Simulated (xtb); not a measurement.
H5GeSi, charge +1, singlet, at a GFN2-xTB geometry (a state made from the parent by changing its charge). Base run: GFN2-xTB (xtb).

Geometry (Å):
```xyz
7

Si    -1.7010     0.2061    -0.0222
Ge     0.8138    -0.0983     0.0106
H     -2.0779    -0.8165    -1.0053
H     -1.7925     1.6075    -0.4510
H     -2.0205    -0.0830     1.3809
H      1.6919    -1.3278     0.3879
H      1.9724     0.8814    -0.3400
```
Charge +1, spin multiplicity 1.
All else is at xtb's defaults.
Base energy -5.75283 Eh.

The base run was repeated with changes; each row names its change, and settings that it needs were set with it.

```csv
change,ΔE vs base (eV),SCF cycles
base,0.00,13
charge = 3; multiplicity = 1,45.09,32
charge = 1; multiplicity = 3,3.16,20
charge = 0; multiplicity = 2,-10.04,14
charge = 2; multiplicity = 4,23.00,27
charge = 2; multiplicity = 2,19.44,36
charge = 1; multiplicity = 5,8.34,49
```

All states are at the same geometry, so the differences are vertical. In GFN-xTB differences between charges lack an empirical shift and aren't ionisation energies, and spin states lack spin polarisation.
